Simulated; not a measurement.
Values are calculated unless marked as measured or tabulated.
All-electron atom: Md28+ in [Xe] 4f14 5d5.

Level of theory: scalar-relativistic Kohn-Sham, LB94 model potential, spin-polarised, spherical densities, finite nucleus; open shells are filled with parallel spins first (spin-orbit coupling, left out, can overturn this in heavy ions); Fermi nuclear charge, rms radius 5.89 fm (estimated from 0.836 A^(1/3) + 0.57 fm) (a radial shooting solver on a logarithmic mesh with Libxc functionals).

Energy parts (eV):
part                   energy
kinetic            1184508.00
electron-nucleus  -2423892.09
Hartree             293370.04
(The LB94 potential has no energy functional, so no total or exchange-correlation energy is given.)

Orbitals (lengths in bohr, moments of r in powers of bohr; <r^-3> diverges for s and p1/2):
orbital  occ.  eigenvalue (eV)  <r^-3>       <r^4>      <r>
1s up       1        -147445.3       -   1.164e-07  0.01179
1s down     1        -147445.4       -   1.164e-07  0.01179
2s up       1        -29277.17       -  0.00001514  0.04942
2s down     1        -29276.64       -  0.00001514  0.04942
2p up       3        -23584.71   71870  0.00001535  0.04743
2p down     3        -23584.25   71880  0.00001535  0.04742
3s up       1        -8196.528       -   0.0005310   0.1278
3s down     1        -8195.743       -   0.0005310   0.1278
3p up       3        -6649.155   18120   0.0006852   0.1342
3p down     3        -6648.455   18120   0.0006851   0.1343
3d up       5        -5496.823    1831   0.0005361   0.1227
3d down     5        -5495.581    1830   0.0005362   0.1228
4s up       1        -2756.617       -     0.01014   0.2736
4s down     1        -2755.108       -     0.01016   0.2738
4p up       3        -2251.645    5038     0.01469   0.2984
4p down     3        -2250.634    5027     0.01474   0.2986
4d up       5        -1811.249   476.1     0.01764   0.3070
4d down     5        -1810.469   475.0     0.01770   0.3073
4f up       7        -1371.642   111.9     0.01678   0.2939
4f down     7        -1371.036   111.7     0.01683   0.2941
5s up       1        -1188.255       -      0.1385   0.5343
5s down     1        -1188.033       -      0.1369   0.5327
5p up       3        -1011.632    1525      0.2103   0.5923
5p down     3        -1009.919    1548      0.2078   0.5902
5d up       5        -843.7966   137.0      0.3022   0.6444
5d down     0        -841.1096   139.4      0.2989   0.6420

The highest occupied level is 5d up at -843.80 eV. Summed over all electrons, <r^2> = 8.928 bohr^2, which gives a Langevin (diamagnetic) susceptibility term of -7.07 x 10^-6 cm^3/mol. The electron density at the nucleus is 1.499e+07 e/bohr^3 (large components only). The spin density at the nucleus is -143.5 e/bohr^3 (1s 6.8, 2s -74.3, 3s 79.0, 4s 68.1, 5s -223.0). Spin moment in Bohr magnetons: 5. For comparison, the ionisation energy in NIST's Atomic Spectra Database is 828 eV (theoretical). In exact Kohn-Sham theory the highest level is minus the ionisation energy, but local and semilocal functionals leave it too shallow, through self-interaction and a potential that decays too fast; potentials with the right tail come closer.

The calculation behind this took 0.3 s of wall time on one thread (processor not recorded).
